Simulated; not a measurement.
CrCl porphine (C20H12ClCrN4), relaxed as a quartet with UKS PBE-D4/def2-SVP, starting from the force-field geometry. Force threshold 0.03 eV/Å.

Single mean-field runs in def2-SVP are fitted with def2-universal-jkfit.

Start:

Cartesian coordinates in Å:
```
C -1.681 0.056 3.959
C -0.425 0.680 4.207
C 0.294 0.721 3.033
C 1.586 1.242 2.861
C 2.300 1.295 1.663
C 3.600 1.816 1.500
C 3.942 1.679 0.152
C 2.896 1.063 -0.520
C 2.850 0.752 -1.893
C 1.788 0.092 -2.579
C 1.734 -0.204 -3.915
C 0.507 -0.811 -4.180
C -0.212 -0.874 -2.992
C -1.513 -1.376 -2.830
C -2.247 -1.456 -1.642
C -3.541 -1.961 -1.455
C -3.876 -1.814 -0.133
C -2.829 -1.199 0.545
C -2.785 -0.857 1.920
C -1.726 -0.274 2.601
N -0.507 0.136 2.020
N -1.791 -0.976 -0.373
N 0.550 -0.291 -2.002
N 1.877 0.824 0.421
H -2.447 -0.113 4.686
H -0.134 1.033 5.176
H 2.056 1.649 3.749
H 4.218 2.266 2.267
H 4.898 1.980 -0.286
H 3.733 0.978 -2.465
H 2.506 -0.040 -4.643
H 0.191 -1.175 -5.165
H -1.990 -1.812 -3.711
H -4.152 -2.425 -2.245
H -4.825 -2.131 0.324
H -3.663 -1.136 2.535
Cr -0.166 0.332 -0.061
Cl -1.016 2.329 -0.530
```

```json
{"step": "1", "energy (eV)": "-67774.4499", "largest force component (eV/Å)": "3.466", "SCF passes": "52"}
{"step": "2", "energy (eV)": "-67775.6069", "largest force component (eV/Å)": "1.537", "SCF passes": "32"}
{"step": "3", "energy (eV)": "-67775.7612", "largest force component (eV/Å)": "0.438", "SCF passes": "27"}
{"step": "4", "energy (eV)": "-67775.7907", "largest force component (eV/Å)": "0.199", "SCF passes": "25"}
{"step": "5", "energy (eV)": "-67775.7985", "largest force component (eV/Å)": "0.053", "SCF passes": "24"}
{"step": "6", "energy (eV)": "-67775.8001", "largest force component (eV/Å)": "0.007", "SCF passes": "24"}
```

Force components are those of the run's own axes.

End:

```xyz
38

C    -1.670    0.081    3.960
C    -0.459    0.671    4.221
C     0.264    0.709    2.970
C     1.545    1.242    2.812
C     2.266    1.280    1.617
C     3.597    1.829    1.481
C     3.950    1.687    0.162
C     2.834    1.052   -0.502
C     2.798    0.737   -1.862
C     1.737    0.115   -2.522
C     1.727   -0.211   -3.931
C     0.516   -0.801   -4.191
C    -0.210   -0.833   -2.941
C    -1.496   -1.354   -2.787
C    -2.212   -1.404   -1.589
C    -3.540   -1.959   -1.452
C    -3.894   -1.816   -0.133
C    -2.780   -1.175    0.530
C    -2.750   -0.848    1.887
C    -1.683   -0.239    2.550
N    -0.491    0.140    1.962
N    -1.757   -0.941   -0.369
N     0.553   -0.281   -1.930
N     1.819    0.800    0.401
H    -2.493   -0.127    4.655
H    -0.075    1.050    5.176
H     2.028    1.664    3.705
H     4.179    2.265    2.301
H     4.884    1.981   -0.331
H     3.681    0.999   -2.462
H     2.553   -0.010   -4.624
H     0.135   -1.188   -5.144
H    -1.985   -1.761   -3.683
H    -4.119   -2.401   -2.271
H    -4.825   -2.116    0.361
H    -3.639   -1.093    2.484
Cr   -0.063    0.145   -0.033
Cl   -0.926    2.114   -0.477
```

By distances, no bond broke or formed. The bond that changes most is N23–Cr37, from 2.16 to 2.04 Å (atoms count from 1).

No frequencies were taken in this run, so the end may be a saddle point.

It took 36 s on 2 threads of AMD EPYC 7R13 on a shared host and a share (18 GiB) of an NVIDIA H100 80GB HBM3.
